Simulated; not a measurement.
Reactions of C₂H₄OSi, SMILES `O=C=C[SiH3]`.

Isolated molecules relaxed with PBE0-D4/def2-TZVP; ΔE leaves out vibrations. CBS: MP2 limit from def2 TZ/QZ plus the TZ coupled-cluster correction, frozen cores. This one scheme is used for every species. DFT in def2-TZVPP. Elements past krypton have def2 core potentials. For Te, Y outer-core shells are correlated without core-valence functions, which leaves a few kJ/mol of doubt a bond. One conformer a species, not always the lowest.

```tsv
reaction	CCSD(T)/CBS(def2) (kJ/mol)
`O=C=C[SiH3]` + H–F → `O=C=CF` + SiH₄	190
`O=C=C[SiH3]` → `O=C1C[SiH2]1`	134
`O=C=C[SiH3]` + `C[N](C)[Y]([OH])[OH]` → `C[N](C)[Y]([OH])[O][SiH3]` + `C=C=O`	?
`O=C=C[SiH3]` → `C#C[SiH2]O`	-62
`O=C=C[SiH3]` + `OB(S)S` → `[SiH3]OB(S)S` + `C=C=O`	-59
`O=C=C[SiH3]` → `C#CO[SiH3]`	79
`O=C=C[SiH3]` + `[TeH]C1=NC1` → `[SiH3]C1=NC1` + `O=C=C[TeH]`	?
`O=C=C[SiH3]` → `C1=C[SiH2]O1`	?
`O=C=C[SiH3]` → `C=C=O` + `[SiH2]`	267
`O=C=C[SiH3]` + `CC(N)S` → `CC(S)N[SiH3]` + `C=C=O`	-23
```

(1) Fill in the missing values. (Estimate.)

Largest T1 diagnostic: 0.017, for `O=C1C[SiH2]1`.

Answers

(1) The calculation gave: `O=C=C[SiH3]` + `C[N](C)[Y]([OH])[OH]` → `C[N](C)[Y]([OH])[O][SiH3]` + `C=C=O`: -83.5 kJ/mol; `O=C=C[SiH3]` + `[TeH]C1=NC1` → `[SiH3]C1=NC1` + `O=C=C[TeH]`: +25.3 kJ/mol; `O=C=C[SiH3]` → `C1=C[SiH2]O1`: -27.9 kJ/mol.

Wall-clock times of runs on species here: PBE0-D4/def2-TZVP vibrational analysis (15 runs), 0.9 s to 3.2 min each. They ran on 2 threads of various AMD EPYC, Arm Neoverse and Intel Xeon processors (where recorded), plus one NVIDIA H100 GPU for one of the runs. Some shared hosts and GPUs; development build.
